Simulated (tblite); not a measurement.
Compound: octacarbon chain, C8 (triplet state).
Atom-mapped SMILES: `[C:1]=[C:2]=[C:3]=[C:4]=[C:5]=[C:6]=[C:7]=[C:8]`

Calculated harmonic vibrations of the isolated species, GFN2-xTB (tblite), most abundant isotopes, no scaling. Against measured fundamentals such values can be off by several per cent, at times by over 20. Open shells enter through the occupations alone, without spin polarisation, and single modes of such species can be off by tens of per cent.

Q: How many normal modes are there?

A: 8 atoms, linear: 3N − 5 = 19.

Q: What is the point group of the computed structure, and how do the modes divide by symmetry?

A: D∞h. The vibrations span 4 σg+ + 3 σu+ + 3 πg + 3 πu.

Q: How many distinct wavenumbers does the calculation give?

A: 13, with degenerate components joined.

Q: How many fundamentals are allowed in the infrared by symmetry?

A: 6 of 13, those that transform like x, y or z. With a centre of inversion no fundamental is allowed in both infrared and Raman spectra.

Q: How far is the lowest real mode excited at 500 K, as a harmonic oscillator?

A: θ = hcν̃/k = 75 K for 52.4 cm⁻¹, so N1/N0 = 0.86 and ⟨v⟩ = 1/(exp(θ/T) − 1) = 6.1, for each component of the degenerate mode taken as one oscillator.

The GFN2-xTB harmonic vibrations run behind this (8 atoms in its input) took 0.16 s of wall time on one thread of Arm Neoverse V1, with a peak memory of 0.18 GiB. The host was shared with other jobs, which can slow a run.
